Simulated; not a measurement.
Reactions of CH$_{5}$GaSe (`C[Se][GaH2]`).

Calculated with an electronic-structure code (gas phase, PBE0-D4/def2-TZVP geometries, no zero-point term in ΔE). CCSD(T)/CBS is the MP2 limit (def2-TZVPP, def2-QZVPP) plus CCSD(T) − MP2 in def2-TZVPP, frozen cores. This one scheme is used for every species. For As, Ga, Se, Ti outer-core shells are correlated without core-valence functions, which leaves a few kJ/mol of doubt a bond. Scalar relativity is left out up to krypton. Each species was taken in one conformer, which may not be the lowest. Close contacts that the SMILES don't draw, and that count in the energies: Ga···O 2.18 Å in `C=C(O)[Se][GaH2]`.

```json
{"reaction": "`C[Se][GaH2]` + `C=[C](O)[AlH2]` → `C=C(O)[Se][GaH2]` + `[CH3][AlH2]`", "CCSD(T)/CBS(def2) (kcal/mol)": "-1.8"}
{"reaction": "`C[Se][GaH2]` + `C=C=CO` → `C=C=COC` + `[GaH2][SeH]`", "CCSD(T)/CBS(def2) (kcal/mol)": "7.2"}
{"reaction": "`C[Se][GaH2]` + `[NH2][Ti]([OH])([F])[Cl]` → `C[Se][Ti]([OH])([F])[Cl]` + `[NH2][GaH2]`", "CCSD(T)/CBS(def2) (kcal/mol)": "6.0"}
{"reaction": "`C[Se][GaH2]` + arsine → `[GaH2][AsH2]` + `C[SeH]`", "CCSD(T)/CBS(def2) (kcal/mol)": "?"}
{"reaction": "`C[Se][GaH2]` + `O=CB(F)F` → `C[Se]B(F)F` + `O=[CH][GaH2]`", "CCSD(T)/CBS(def2) (kcal/mol)": "16.0"}
{"reaction": "`C[Se][GaH2]` + `BO` → `B[O][GaH2]` + `C[SeH]`", "CCSD(T)/CBS(def2) (kcal/mol)": "13.6"}
{"reaction": "`C[Se][GaH2]` + `C#[C][GaH][Cl]` → `C[Se][GaH][Cl]` + `C#[C][GaH2]`", "CCSD(T)/CBS(def2) (kcal/mol)": "-0.1"}
{"reaction": "`C[Se][GaH2]` + `NB1CS1` → `[GaH2][NH]B1CS1` + `C[SeH]`", "CCSD(T)/CBS(def2) (kcal/mol)": "?"}
```

Q: Fill in the missing values. (Estimate.)

A: the program gave: `C[Se][GaH2]` + arsine → `[GaH2][AsH2]` + `C[SeH]`: +12.8 kcal/mol; `C[Se][GaH2]` + `NB1CS1` → `[GaH2][NH]B1CS1` + `C[SeH]`: +14.0 kcal/mol.

Largest T1 diagnostic: 0.024, for `[NH2][Ti]([OH])([F])[Cl]`.

Wall times of runs on species here (4 to 11 atoms): PBE0-D4/def2-TZVPP single point (23 runs), 0.35 to 8.5 s each on 2 to 4 threads, plus one NVIDIA H100 GPU for one of the runs; CCSD(T)/def2-QZVPP single point (4 runs), 34 s to 6.2 min each on 2 to 4 threads. They ran on various AMD EPYC, Arm Neoverse and Intel Xeon processors (where recorded). Some hosts and some GPUs were shared, and the program was a development build.
